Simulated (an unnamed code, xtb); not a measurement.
Species: H$_{2}$F$_{2}$, charge 0, multiplicity 1. SMILES: F.F

Atoms: F1, H2, F3, H4. Bonds: F1-H2, F3-H4.

Optimised bond lengths (Å) and angles (degrees) at several levels: GFN1-xTB with xtb; HF/def2-TZVP with the unnamed code; PBE/def2-TZVP with the unnamed code; r2SCAN/def2-TZVP with the unnamed code; B3LYP-D3(BJ)/def2-TZVP with the unnamed code.

```json
[
 {"coordinate": "F1-H2", "GFN1-xTB": "0.933", "HF/def2-TZVP": "0.904", "PBE/def2-TZVP": "0.942", "r2SCAN/def2-TZVP": "0.931", "B3LYP-D3(BJ)/def2-TZVP": "0.932"},
 {"coordinate": "F3-H4", "GFN1-xTB": "0.929", "HF/def2-TZVP": "0.902", "PBE/def2-TZVP": "0.936", "r2SCAN/def2-TZVP": "0.927", "B3LYP-D3(BJ)/def2-TZVP": "0.928"}
]
```
